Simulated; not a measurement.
Results of a calculation; reference values are marked as such.
Hf, configuration [Xe] 4f14 5d1 6s2 6d1 (not the ground configuration). Level of theory: scalar-relativistic Kohn-Sham, RPBE, spin-polarised, spherical densities, finite nucleus; open shells are filled with parallel spins first (spin-orbit coupling, left out, can overturn this in heavy ions); Fermi nuclear charge, rms radius 5.347 fm (a radial shooting solver on a logarithmic mesh with Libxc functionals).

Local quantities along the radius. ELF = 1/(1 + alpha^2) is the electron localisation function; alpha = (tau - tau_W)/tau_unif compares the Pauli kinetic energy density with that of the uniform gas (summed over spins); s = |grad rho|/(2 (3 pi^2)^(1/3) rho^(4/3)) is the reduced gradient; 4 pi r^2 rho is in e/bohr. tau is taken from the large components.

r (bohr)    ELF    alpha       s  4 pi r^2 rho
0.002306  0.999  0.03038  0.6299         23.39
0.003227  0.999  0.03746  0.5895         36.24
0.004552  0.997  0.05090  0.5756         53.69
0.006421  0.994  0.07819  0.5889         73.62
0.009057  0.981   0.1406  0.6303         90.84
0.01267   0.919   0.2977  0.6918         98.03
0.01788   0.657   0.7233  0.7242         92.88
0.02522   0.348    1.370  0.5684         86.82
0.03557   0.441    1.127  0.3099         100.4
0.05018   0.713   0.6339  0.3174         127.2
0.07021   0.671   0.6999  0.4590         125.3
0.09904   0.354    1.351  0.4000         101.5
0.1397    0.564   0.8791  0.2143         113.7
0.1971    0.707   0.6433  0.4245         107.6
0.2758    0.279    1.606  0.4590         62.93
0.389     0.578   0.8543  0.1695         67.95
0.5487    0.676   0.6925  0.4240         58.89
0.774     0.375    1.290  0.5794         27.53
1.083     0.473    1.056  0.5330         15.10
1.528     0.503   0.9941  0.8453         7.050
2.155     0.186    2.089   1.069         2.335
3.04      0.418    1.179   1.022         1.101
4.254     0.363    1.325   1.908        0.3993
6         0.011    9.402   1.962        0.1014
8.464     0.070    3.644  0.3974        0.1218
11.94     0.081    3.370   1.893       0.09093
16.71     0.018    7.335   4.083       0.02022
23.57     0.001    34.98   14.86      0.001376

On this mesh the ELF has minima near r = 0.030, 0.099, 0.28, 0.92, 2.2, 6.0 bohr, which separate the shells, and maxima near 0.059 (0.74), 0.20 (0.71), 0.46 (0.71), 1.3 (0.56), 3.6 (0.57).

Time and hardware: the run behind this needed 0.44 s of wall time on one thread of Arm Neoverse V2. The host was shared with other jobs.
